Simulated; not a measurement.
Charge is removed step by step from the 2s down level of Bk+, starting from [He] 2s(up 1, down 1) 2p6 3s2 3p6 3d10 4s2 4p6 4d10 4f14 5s2 5p6 5d10 5f9 6s2 6p6 7s1. Calculated with a radial shooting solver on a logarithmic mesh with Libxc functionals: scalar-relativistic Kohn-Sham, PBE, spin-polarised, spherical densities, point nucleus; open shells are filled with parallel spins first (spin-orbit coupling, left out, can overturn this in heavy ions).

removed (e)  E - E(0) (eV)  eigenvalue (eV)  E minus straight line (eV)
0                    0.000           -25269                       0.000
0.1                 2523.2           -25300                     -13.841
0.2                 5049.4           -25330                     -24.607
0.3                 7578.7           -25361                     -32.297
0.4                10111.1           -25391                     -36.912
0.5                12646.5           -25422                     -38.450
0.6                15185.1           -25452                     -36.911
0.7                17726.7           -25482                     -32.297
0.8                  20271           -25513                     -24.606
0.9                  22819           -25543                     -13.840
1                    25370           -25574                       0.000

Removing the whole electron costs 25370 eV by Delta-SCF, against 25269 eV from minus the eigenvalue at the starting occupation. Slater's transition state (half an electron removed) gives 25422 eV. Integrating minus the eigenvalue over the occupation (Janak's theorem) gives 25421 eV. In this scalar-relativistic scheme the density is built from large components alone, so the theorem holds only approximately. The mean slope of the eigenvalue, de/dn, is 304 eV per electron.

Run times: 11 timed runs behind this took 0.33 to 0.36 s of wall time each (median 0.34 s), on one thread (processor not recorded).
